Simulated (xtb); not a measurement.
xtb input (GFN2-xTB):

```bash
xtb mol.xyz --gfn 2 --ohess tight --chrg 1 --uhf 0
```
mol.xyz:
```
3

Al     0.03898846     0.00245662     0.02156066
Br    -0.18209692     1.77717977    -1.35636527
Br     0.16876246    -1.75205934     1.32185646
```

End of the output:

```
   ------------------------------------------------------------------------
    298.15    0.513077E-02    0.805583E-02    0.320103E-01   -0.239544E-01
   ------------------------------------------------------------------------

         :::::::::::::::::::::::::::::::::::::::::::::::::::::
         ::                  THERMODYNAMIC                  ::
         :::::::::::::::::::::::::::::::::::::::::::::::::::::
         :: total free energy          -8.886233485092 Eh   ::
         ::.................................................::
         :: total energy               -8.862279049480 Eh   ::
         :: zero point energy           0.002925068103 Eh   ::
         :: G(RRHO) w/o ZPVE           -0.026879503715 Eh   ::
         :: G(RRHO) contrib.           -0.023954435612 Eh   ::
         :::::::::::::::::::::::::::::::::::::::::::::::::::::

optimized geometry written to: xtbopt.xyz

           -------------------------------------------------
          | TOTAL ENERGY               -8.862279049480 Eh   |
          | TOTAL ENTHALPY             -8.854223214578 Eh   |
          | TOTAL FREE ENERGY          -8.886233485092 Eh   |
          | GRADIENT NORM               0.000057100128 Eh/α |
          | HOMO-LUMO GAP               3.241374823893 eV   |
           -------------------------------------------------

------------------------------------------------------------------------
------------------------------------------------------------------------
 total:
 SCF:
 ANC optimizer:
 analytical hessian:
```
